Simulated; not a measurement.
All-electron atom: the tantalum ion Ta2+ in [Kr] 4d10 4f14 5s2 5p5 5d4 (not the ground configuration).

Method: scalar-relativistic Kohn-Sham, exchange-only B88, spin-polarised, spherical densities, finite nucleus; open shells are filled with parallel spins first (spin-orbit coupling, left out, can overturn this in heavy ions); Fermi nuclear charge, rms radius 5.3507 fm; computed with a radial shooting solver on a logarithmic mesh with Libxc functionals.

Energy parts (hartree):
| part | energy |
|---|---|
| total | -15597.3152 |
| kinetic | 17135.6090 |
| electron-nucleus | -38475.7247 |
| Hartree | 6054.5387 |
| exchange | -311.7382 |

Orbitals (lengths in bohr, moments of r in powers of bohr; r(max) is where P^2 peaks; r(90%) holds 90 % of the orbital's charge):
orbital,occ.,eigenvalue (hartree),<r^2>,r(max),r(90%)
1s up,1,-2475.864,0.0004788,0.01168,0.0340
1s down,1,-2475.861,0.0004788,0.01168,0.0340
2s up,1,-425.9338,0.007375,0.06686,0.122
2s down,1,-425.9258,0.007375,0.06686,0.122
2p up,3,-373.4452,0.006082,0.05476,0.115
2p down,3,-373.4374,0.006082,0.05476,0.115
3s up,1,-98.04753,0.04796,0.1887,0.300
3s down,1,-98.04479,0.04796,0.1887,0.300
3p up,3,-82.42974,0.04865,0.1865,0.306
3p down,3,-82.42637,0.04865,0.1865,0.306
3d up,5,-64.17774,0.04038,0.1519,0.288
3d down,5,-64.17202,0.04038,0.1519,0.288
4s up,1,-20.48478,0.2377,0.4288,0.659
4s down,1,-20.47620,0.2377,0.4289,0.659
4p up,3,-15.36022,0.2707,0.4495,0.709
4p down,3,-15.35157,0.2705,0.4495,0.709
4d up,5,-8.79480,0.3176,0.4614,0.785
4d down,5,-8.78352,0.3168,0.4614,0.784
4f up,7,-1.54259,0.5236,0.4413,1.08
4f down,7,-1.51456,0.5023,0.4407,1.05
5s up,1,-3.33714,1.360,0.9892,1.58
5s down,1,-3.22996,1.333,0.9823,1.56
5p up,3,-2.10187,1.877,1.124,1.88
5p down,2,-1.96778,1.835,1.113,1.86
5d up,4,-0.73734,4.327,1.530,2.96
5d down,0,-0.58014,4.663,1.513,3.12
6s up,0,-0.71237,8.853,2.518,4.04
6p up,0,-0.47995,13.82,3.122,5.07

The highest occupied level is 5d up at -20.064 eV. Summed over all electrons, <r^2> = 42.60 bohr^2, which gives a Langevin (diamagnetic) susceptibility term of -33.7 x 10^-6 cm^3/mol. The electron density at the nucleus is 1.395e+06 e/bohr^3 (large components only).

Run on one thread of a shared host, so times are rough (Intel(R) Xeon(R) Platinum 8259CL CPU @ 2.50GHz): 0.43 s of CPU time, 0.43 s wall, 16 iterations on 2299 mesh points.
